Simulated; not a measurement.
Values are calculated unless marked as measured or tabulated.
Mn V, configuration [Ar] 3d2.75 4f0.25 (fractional occupations, a model configuration). Code: a radial shooting solver on a logarithmic mesh with Libxc functionals. Model: non-relativistic Kohn-Sham, AM05, spin-polarised, spherical densities, point nucleus; open shells are filled with parallel spins first.

Local quantities along the radius. ELF = 1/(1 + alpha^2) is the electron localisation function; alpha = (tau - tau_W)/tau_unif compares the Pauli kinetic energy density with that of the uniform gas (summed over spins).

```
   r/bohr * ELF (the largest magnitude, 1, reaches the edge; | marks zero)
 0.002666 |                                                      *
   0.0035 |                                                      *
  0.00463 |                                                      *
 0.006078 |                                                      *
 0.008042 |                                                      *
  0.01056 |                                                      *
  0.01397 |                                                      *
  0.01833 |                                                      *
  0.02426 |                                                      *
  0.03184 |                                                     *
  0.04212 |                                                    *
  0.05529 |                                            *
  0.07316 |                         *
  0.09603 |              *
   0.1271 |                      *
   0.1668 |                                      *
   0.2207 |                                             *
   0.2896 |                                       *
   0.3832 |            *
    0.503 |           *
   0.6656 |                                      *
   0.8736 |                                            *
    1.156 |                                      *
    1.517 |                 *
    2.007 |*
    2.635 *
    3.486 *
    4.576 *
    6.055 *
    7.948 *
```

On this mesh the ELF has minima near r = 0.096, 0.44 bohr, which separate the shells, and maxima near 0.22 (0.83), 0.87 (0.82).

Run time: the calculation behind this took 0.13 s of wall time on one thread of Arm Neoverse V2. The host was shared with other jobs, which can slow a run.
